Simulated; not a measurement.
Saddle point of CH8O2Si, singlet (CH₆OSi ([CH3][SiH2][OH]) + H₂O → SiH₄O₂ ([OH][SiH2][OH]) + CH₄; bonds formed: Si1–O7, C2–H6; bonds broken: Si1–C2, H6–O7), PBE0-D4/def2-TZVP structure:

```xyz
12
angstrom
Si -0.6816 0.5067 0.2194
C 0.4751 -1.3113 0.3450
H -1.7751 0.4134 -0.7933
H -1.3514 -0.0240 1.4449
O -0.1990 1.9340 0.8799
H 0.6808 -0.3685 -0.5986
O 0.5982 0.7305 -1.2043
H 0.8448 -1.1835 1.3617
H -0.3951 -1.9690 0.3414
H 1.2641 -1.8265 -0.2234
H 0.3535 2.4581 0.2954
H 0.1856 0.6402 -2.0684
```

Energies are electronic, without zero-point energy. Barriers and step energies count from the start structure reached by relaxing down the imaginary mode; all methods use the PBE0-D4 structures, on which another method's saddle can fall below an end. Program: an electronic-structure code. Basis: def2-TZVPP, with def2-QZVPP for the basis limit. Cores are frozen in the correlated methods. B3LYP uses VWN-RPA correlation. Extrapolation: Hartree–Fock as exp(−7.88 √X), correlation as X^−2.97.

| method | barrier (kcal/mol) | step energy (kcal/mol) |
| --- | --- | --- |
| SPW92 | 32.01 | -17.11 |
| PBE-D4 | 40.05 | -18.71 |
| BLYP-D4 | 44.91 | -21.25 |
| r2SCAN-D4 | 42.29 | -21.28 |
| B97M-V | 46.64 | -21.94 |
| PBE0-D4 | 44.27 | -19.37 |
| B3LYP-D4 | ? | -21.67 |
| r2SCAN0-D4 | 45.37 | -21.30 |
| BHLYP-D4 | 52.67 | -22.78 |
| CAM-B3LYP-D4 | 48.26 | -22.00 |
| wB97X-V | ? | -21.22 |
| wB97M-V | 46.11 | -21.01 |
| B2PLYP | ? | -22.04 |
| PBE-QIDH | 46.73 | -20.54 |
| RPA on PBE | 48.02 | -21.47 |
| HF | 65.83 | -25.51 |
| MP2 | 46.31 | -21.58 |
| CCSD | 51.22 | -21.84 |
| CCSD(T) | 48.35 | -21.31 |

Task: Fill in the withheld barriers. (Judge from chemistry; the value comes from the calculation.)

Result: Computed: B3LYP-D4 47.83; wB97X-V 47.37; B2PLYP 48.68 kcal/mol. Each is the energy of the saddle less that of the start structure, by the same method.

For comparison, the barrier by CCSD(T) at an estimated basis limit (MP2 extrapolated from triple and quadruple zeta, plus CCSD(T) − MP2 in triple zeta) is 48.18 kcal/mol.

T1 diagnostic: at most 0.012.

Labels in which every atom is bracketed show which atoms are joined, not bond orders.

For scale, one of the runs: CCSD(T)/def2-TZVPP, 247 basis functions, launched by `dft run in.yaml --threads 4 --pin off --events-out ev --progress --plain --max-ram 9574MiB`. The run took 2.1 min on 4 CPU threads of an Arm Neoverse V1 (shared host), with 5.2 GiB of host memory at its peak.
